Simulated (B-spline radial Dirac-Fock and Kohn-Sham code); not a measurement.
# Subshell cross sections of Bk, photon energy 6410 eV

System: the Bk atom, configuration [Rn] 5f9 7s2.

Model: a relativistic central-field model (Hartree-Slater potential of the initial state, Latter tail, multipole expansion of the photon field, Dirac-Fock thresholds). Program: a radial B-spline solver. The asymmetry parameter β is from the dipole term alone. Kinetic energies are from the vacuum level. Open shells are spread statistically over j, without multiplet splitting.

```
subshell  electrons  binding (eV)  kinetic (eV)  σ (kb)     β
   3p1/2          2        6151.4         258.6    14.9  0.72
   3p3/2          4        4988.9        1421.1    40.6  1.24
   3d3/2          4        4359.1        2050.9    53.7  1.05
   3d5/2          6        4133.4        2276.6       ?     ?
      4s          2        1758.9        4651.1    3.80  1.72
   4p1/2          2        1572.2        4837.8    5.01  1.67
   4p3/2          4        1258.4        5151.6    11.1  1.67
   4d3/2          4         963.4        5446.6    10.3  1.41
   4d5/2          6         906.8        5503.2    13.6  1.35
   4f5/2          6         516.6        5893.4    3.67  1.00
   4f7/2          8         501.7        5908.3    4.46  0.96
      5s          2         409.0        6001.0    1.10  1.74
   5p1/2          2         331.9        6078.1    1.34  1.72
   5p3/2          4         254.4        6155.6    2.79  1.72
   5d3/2          4         139.2        6270.8    2.11  1.45
   5d5/2          6         127.5        6282.5    2.73  1.36
   5f5/2       3.86          7.00        6403.0   0.266  1.00
   5f7/2       5.14          5.46        6404.5   0.312  0.96
      6s          2         62.14        6347.9   0.227  1.74
   6p1/2          2         37.45        6372.5   0.231  1.73
   6p3/2          4         24.91        6385.1   0.414  1.73
      7s          2          5.13        6404.9  0.0180  1.75
```

Q: What are σ and β for 3d5/2?

A: σ = 70.7 kb, the largest of all subshells and 29 % of the total, and β = 1.17.

Run: 17 s of CPU time on 1 thread of Neoverse-N1 (shared host), peak memory 0.53 GiB.

Values without a named source are computed, but for edge energies of neutral atoms, which are taken from tables.
